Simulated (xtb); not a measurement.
Input file for xtb: GFN1-xTB on AsC+, 2S+1 = 3, a spin state set in the input, which need not be the lowest, a point of a bond scan (R = 1.616 Å). Charge +1.

```
$ xtb mol.xyz --gfn 1 --sp --chrg 1 --uhf 2
2

C      0.00000000     0.00000000     0.00000000
As     0.00000000     0.00000000     1.61587300
```

It printed:

```
[...]
           -------------------------------------------------
          |                Calculation Setup                |
           -------------------------------------------------



           -------------------------------------------------
          |                 G F N 1 - x T B                 |
           -------------------------------------------------

        Reference                      10.1021/acs.jctc.7b00118
      * Hamiltonian:
        H0-scaling (s, p, d)           1.850000    2.250000    2.000000
        zeta-weighting                 0.000000
      * Dispersion:
        s8                             2.400000
        a1                             0.630000
        a2                             5.000000
        s9                             0.000000
      * Repulsion:
        kExp                           1.500000
        rExp                           1.000000
      * Coulomb:
        alpha                          2.000000
        third order                    atomic
        anisotropic                    false
      * Halogen bond correction:
        rad-scale                      1.300000
        damping                        0.440000


          ...................................................
          :                      SETUP                      :
          :.................................................:
          :  # basis functions                  14          :
          :  # atomic orbitals                  13          :
          :  # shells                            5          :
          :  # electrons                         8          :
          :  # halogen bonds                     0          :
          :  max. iterations                   250          :
          :  Hamiltonian                  GFN1-xTB          :
          :  restarted?                      false          :
          :  GBSA solvation                  false          :
          :  PC potential                    false          :
          :  electronic temp.          300.0000000     K    :
          :  accuracy                    1.0000000          :
          :  -> integral cutoff          0.2500000E+02      :
          :  -> integral neglect         0.1000000E-07      :
          :  -> SCF convergence          0.1000000E-05 Eh   :
          :  -> wf. convergence          0.2000000E-04 e    :
          :  Broyden damping             0.4000000          :
          :  net charge                          1          :
          :  unpaired electrons                  2          :
          ...................................................

 iter      E             dE          RMSdq      gap      omega  full diag
   1     -2.1562845 -0.215628E+01  0.155E+01    1.79       0.0  T
   2      1.6439367  0.380022E+01  0.320E+01    7.02       1.0  T
   3     -3.1632597 -0.480720E+01  0.122E+01    3.69       1.0  T
   4     -3.5481371 -0.384877E+00  0.683E+00    3.22       1.0  T
   5     -3.6926117 -0.144475E+00  0.154E+00    2.74       1.0  T
   6     -3.6907897  0.182202E-02  0.162E+00    2.73       1.0  T
   7     -3.6999877 -0.919806E-02  0.188E-01    2.82       1.0  T
   8     -3.7000778 -0.900596E-04  0.887E-02    2.81       1.0  T
   9     -3.7001007 -0.228935E-04  0.366E-02    2.81       1.9  T
  10     -3.7001054 -0.471493E-05  0.544E-03    2.81      13.0  T
  11     -3.7001055 -0.104249E-06  0.242E-05    2.81    2918.7  T
  12     -3.7001055 -0.181766E-11  0.148E-07    2.81  100000.0  T

   *** convergence criteria satisfied after 12 iterations ***

         #    Occupation            Energy/Eh            Energy/eV
      -------------------------------------------------------------
         1        2.0000           -1.1711922             -31.8698
         2        2.0000           -0.9590143             -26.0961
         3        1.5000           -0.8645707             -23.5262
         4        1.5000           -0.8645707             -23.5262
         5        1.0000           -0.8262539             -22.4835 (HOMO)
         6                         -0.7228422             -19.6695 (LUMO)
         7                         -0.7228422             -19.6695
         8                         -0.5348996             -14.5554
         9                         -0.5348996             -14.5554
        10                         -0.4978604             -13.5475
       ...                                ...                  ...
        13                          0.3958057              10.7704
      -------------------------------------------------------------
                  HL-Gap            0.1034117 Eh            2.8140 eV
             Fermi-level           -0.8195594 Eh          -22.3013 eV

 transition dipole moment (au) for excitation:           4           5
     X       Y       Z
  -0.1476   0.0014   0.0000  total (au/Debye):    0.148   0.375
 dE (eV)             :    1.043
 oscillator strength :  0.78701E-03

 SCC (total)                   0 d,  0 h,  0 min,  0.002 sec
 SCC setup                      ...        0 min,  0.000 sec (  2.885%)
 Dispersion                     ...        0 min,  0.000 sec (  1.170%)
 classical contributions        ...        0 min,  0.000 sec (  0.583%)
 integral evaluation            ...        0 min,  0.000 sec ( 18.285%)
 iterations                     ...        0 min,  0.001 sec ( 36.577%)
 molecular gradient             ...        0 min,  0.000 sec ( 14.928%)
 printout                       ...        0 min,  0.000 sec ( 25.202%)

         :::::::::::::::::::::::::::::::::::::::::::::::::::::
         ::                     SUMMARY                     ::
         :::::::::::::::::::::::::::::::::::::::::::::::::::::
         :: total energy              -3.636633939560 Eh    ::
         :: gradient norm              0.159522625314 Eh/a0 ::
         :: HOMO-LUMO gap              2.813976329991 eV    ::
         ::.................................................::
         :: SCC energy                -3.700105492405 Eh    ::
         :: -> electrostatic           0.226964858644 Eh    ::
         :: repulsion energy           0.063835423236 Eh    ::
         :: dispersion energy         -0.000363870391 Eh    ::
         :: halogen bond corr.         0.000000000000 Eh    ::
         :: add. restraining           0.000000000000 Eh    ::
         :: total charge               1.000000000000 e     ::
         :::::::::::::::::::::::::::::::::::::::::::::::::::::

           -------------------------------------------------
          |                Property Printout                |
           -------------------------------------------------

    * Orbital Energies and Occupations

         #    Occupation            Energy/Eh            Energy/eV
      -------------------------------------------------------------
         1        2.0000           -1.1711922             -31.8698
         2        2.0000           -0.9590143             -26.0961
         3        1.5000           -0.8645707             -23.5262
         4        1.5000           -0.8645707             -23.5262
         5        1.0000           -0.8262539             -22.4835 (HOMO)
         6                         -0.7228422             -19.6695 (LUMO)
         7                         -0.7228422             -19.6695
         8                         -0.5348996             -14.5554
         9                         -0.5348996             -14.5554
        10                         -0.4978604             -13.5475
        11                         -0.3994037             -10.8683
        12                         -0.3994037             -10.8683
        13                          0.3958057              10.7704
      -------------------------------------------------------------
                  HL-Gap            0.1034117 Eh            2.8140 eV
Note: The following floating-point exceptions are signalling: IEEE_DENORMAL
normal termination of xtb
             Fermi-level           -0.8195594 Eh          -22.3013 eV

  Mulliken/CM5 charges         n(s)   n(p)   n(d)
     1C     0.55912  0.57900   1.382  2.058  0.000
     2As    0.44088  0.42100   1.867  2.531  0.161

Wiberg/Mayer (AO) data.
largest (>0.10) Wiberg bond orders for each atom

 ---------------------------------------------------------------------------
     #   Z sym  total        # sym  WBO       # sym  WBO       # sym  WBO
 ---------------------------------------------------------------------------
     1   6 C    2.451 --     2 As   2.451
     2  33 As   2.451 --     1 C    2.451
 ---------------------------------------------------------------------------

Topologies differ in total number of bonds
Writing topology from bond orders to xtbtopo.mol

 dipole moment from electron density (au)
     X       Y       Z
  -0.0000   0.0000   2.0467  total (Debye):    5.202


           -------------------------------------------------
          | TOTAL ENERGY               -3.636633939560 Eh   |
          | GRADIENT NORM               0.159522625314 Eh/α |
          | HOMO-LUMO GAP               2.813976329991 eV   |
           -------------------------------------------------

------------------------------------------------------------------------
------------------------------------------------------------------------
 total:
 SCF:
```

The run finished.

Cost: roughly 0.020 core-seconds.
